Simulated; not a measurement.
Values are calculated unless marked as measured or tabulated.
Initial-state core-level shifts of the dubnium ion Db+ when its valence configuration changes from [Rn] 5f14 6d2 7s2. Level of theory: scalar-relativistic Kohn-Sham, LDA (Slater exchange, Perdew-Wang correlation), spin-polarised, spherical densities, finite nucleus; open shells are filled with parallel spins first (spin-orbit coupling, left out, can overturn this in heavy ions); Fermi nuclear charge, rms radius 5.96 fm (estimated from 0.836 A^(1/3) + 0.57 fm) (a radial shooting solver on a logarithmic mesh with Libxc functionals). Shifts are changes of the shell-averaged eigenvalues in eV (positive: less bound); the change of the density at the nucleus, which sets a Mossbauer isomer shift, is in e/bohr^3, on a base of 2.126e+07.

[
 {"valence": "5f13 6d2 7s2 7p1", "1s": "-10.482", "3p": "-11.366", "5p": "-10.706", "5d": "-10.341", "density at nucleus": "+603"},
 {"valence": "5f14 6d3 7s1", "1s": "+1.589", "3p": "+1.639", "5p": "+1.638", "5d": "+1.648", "density at nucleus": "-733"},
 {"valence": "5f13.5 6d2.5 7s2", "1s": "-3.372", "3p": "-3.785", "5p": "-3.480", "5d": "-3.300", "density at nucleus": "+211"},
 {"valence": "5f13 6d3 7s2", "1s": "-6.773", "3p": "-7.619", "5p": "-6.973", "5d": "-6.602", "density at nucleus": "+424"},
 {"valence": "5f13.5 6d2.5 7s1.5 7p0.5", "1s": "-4.289", "3p": "-4.694", "5p": "-4.391", "5d": "-4.211", "density at nucleus": "-119"},
 {"valence": "5f12.5 6d3 7s2 7p0.5", "1s": "-12.084", "3p": "-13.405", "5p": "-12.371", "5d": "-11.801", "density at nucleus": "+729"},
 {"valence": "5f14 6d2 7s1.5 7p0.5", "1s": "-0.929", "3p": "-0.920", "5p": "-0.922", "5d": "-0.922", "density at nucleus": "-321"},
 {"valence": "5f14 6d1 7s2 7p1", "1s": "-3.582", "3p": "-3.616", "5p": "-3.614", "5d": "-3.624", "density at nucleus": "+169"},
 {"valence": "5f14 6d2 7p2", "1s": "-3.634", "3p": "-3.595", "5p": "-3.602", "5d": "-3.600", "density at nucleus": "-1422"}
]

Run times: 10 timed runs behind this needed 0.34 to 0.63 s of wall time each (median 0.5 s), on one thread (processor not recorded).
